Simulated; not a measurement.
Reaction (redistribution): `C[N](C)[Ti]([F])([N](C)C)[N](C)C` + `C[O][W]([OH])([OH])([O]C)([O]C)[O]C` → `C[N](C)[Ti]([OH])([N](C)C)[N](C)C` + `C[O][W]([OH])([F])([O]C)([O]C)[O]C`

Calculated with an electronic-structure code (gas phase, PBE0-D4/def2-TZVP geometries, no zero-point term in ΔE). CCSD(T)/CBS adds triple-zeta CCSD(T) − MP2 to the extrapolated MP2 energy (def2 sets, frozen cores). DFT in def2-TZVPP. HSE06 is defined as in plane-wave codes. def2 core potentials past Kr. For Ti, W outer-core shells are correlated without core-valence functions, which leaves a few kJ/mol of doubt a bond. Scalar relativity is left out up to krypton. Each species was taken in one conformer, which may not be the lowest.

(1) Is it downhill or uphill in electronic energy at CCSD(T)/CBS, and by how much? (Estimate.)

(2) What do these levels give: LDA (SPW92), PBE-D4, revPBE-D4, r2SCANh-D4, HSE06-D4, B2PLYP, PBE, RPA@PBE/def2-TZVPP, MP2/def2-SVP, CCSD(T)/def2-SVP, SCS-MP2/def2-TZVPP, SCS-MP2/def2-QZVPP? (Estimate.)

Largest T1 diagnostic among the species: 0.022, so the coupled-cluster value is less sure than usual.

## Answers

(1) The calculation gave: Uphill: ΔE = +0.05 eV.

(2) Computed: LDA (SPW92) 0.10, PBE-D4 0.08, revPBE-D4 0.10, r2SCANh-D4 0.06, HSE06-D4 0.07, B2PLYP 0.06, PBE 0.08, RPA@PBE/def2-TZVPP 0.08, MP2/def2-SVP 0.08, CCSD(T)/def2-SVP 0.06, SCS-MP2/def2-TZVPP 0.07, SCS-MP2/def2-QZVPP 0.06 eV.

Leaving LDA and LC-ωPBE aside and taking each functional with its dispersion term where it has one, the values, not all of them listed here, spread over 0.07 eV, from BHLYP-D4 to revPBE-D4. In def2-TZVPP, CCSD(T) changes the Hartree–Fock value by +0.10 eV (the triples alone add +0.02 eV) and MP2 changes it by +0.11 eV.

Wall times of runs on species here (24 to 30 atoms): PBE-D4/def2-TZVPP single point (4 runs), 3.5 to 7 s each; revPBE-D4/def2-TZVPP single point (4 runs), 3.3 to 6 s each; CCSD(T)/def2-SVP single point (4 runs), 5.5 to 8.5 s each; CCSD(T)/def2-TZVPP single point (4 runs), 82 s to 12 min each. They ran on one NVIDIA H100 GPU, with 4 to 11 threads of AMD EPYC 7R13 (where recorded). Some hosts and some GPUs were shared with other jobs. The program was a development build.
